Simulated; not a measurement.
Cl₃La, triplet, at a GFN2-xTB geometry (such geometries of metal compounds can be far from the true shape) (an excited spin state: the ground state of LaCl₃ is a closed-shell singlet) (core potentials on La).

The program was given this input:
Input:
```yaml
crystal:
  periodic: [false, false, false]
  atoms:
    - {symbol: La, position_ang: [0.08516068, -0.26779560, -0.67267902]}
    - {symbol: Cl, position_ang: [-2.04644296, -0.84818033, 0.49246893]}
    - {symbol: Cl, position_ang: [0.26146290, 2.04915232, 0.33491522]}
    - {symbol: Cl, position_ang: [1.49944132, -0.30306911, 1.42806902]}
basis:
  gaussian:
    orbitals: def2-SVP
hamiltonian:
  xc: r2scan
magnetization: {spin_polarized: true, initial_magnetization: 2}
```

### Question
What does this run give for the <S^2>, total energy, number of basis functions?

### Answer

| Item | Result |
|---|---|
| <S^2> | 2.004 |
| total energy | -1411.7641 Eh |
| number of basis functions | 86 |

### Question
Roughly what does it cost on one core?

### Answer
around 60 core-seconds (rough).
